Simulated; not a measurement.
An input meant for Be₂S₂⁻ (charge -1, doublet; atoms displaced at random, 0.03 Å in each coordinate).

```yaml
crystal:
  periodic: [false, false, false]
  atoms:
    - {symbol: Be, position_ang: [1.917783, 0.226984, 0.143429]}
    - {symbol: Be, position_ang: [-1.891909, -0.298434, 0.017018]}
    - {symbol: S, position_ang: [-0.497005, 3.120745, 0.491696]}
    - {symbol: S, position_ang: [0.585176, -3.058311, -0.540884]}
basis:
  gaussian: {orbitals: cc-pVTZ, nuclear_model: gaussian}
total_charge: -1
magnetization: {spin_polarized: true, initial_magnetization: 1}
hamiltonian: {xc: {name: PBEsol}}
scf: {omitted_lower_state_checks: [starts]}
```

```sh
$ dft run in.yaml --threads 4 --pin off --events-out ev --progress --plain --max-ram 3916MiB
```

It prints (some lines left out):

```
Functional definition: PBEsol
860 factors; their error is unknown
mean field evaluation 1: about -22409.5209 eV, gradient 2.3e1 eV
mean field evaluation 2: about -22133.4117 eV, gradient 1.2e2 eV
mean field evaluation 4: about -22337.9378 eV, gradient 7.5e1 eV
mean field evaluation 8: about -22417.4391 eV, gradient 2.5e0 eV
mean field evaluation 16: about -22417.5061 eV, gradient 1.2e-1 eV
mean field evaluation 32: about -22417.5276 eV, gradient 2.9e-4 eV
mean field -22417.52757412 eV, -823.8289432028 hartree, gradient 3.2e-6 eV, S^2 1.787348; 0 other end points of the search recorded, 0 dependent functions left out
reference -22417.52761323 eV, -823.8289446403 hartree; 21, 20 occupied and 107, 108 virtual orbitals, 860 factors
Total energy: -22417.52761323 eV, -823.8289446403 hartree
Checks for a lower state left out: starts
```

Question: Something in this input is off. What?

Answer: The coordinates are in bohr but typed as ångström. The run converged. The result belongs to that input, not to the species as meant. The highest occupied level of an anion often lies above zero with these methods, and sets without diffuse functions describe the outer electron poorly. The charge -1 doublet is spin-contaminated (final ⟨S²⟩ up to 1.79, 0.75 for a pure state).

Cost: the calculation behind this (4 atoms in its input) took 4.4 s (wall time) on 4 threads of Arm Neoverse V2. The host was shared with other jobs. The program was a development build.
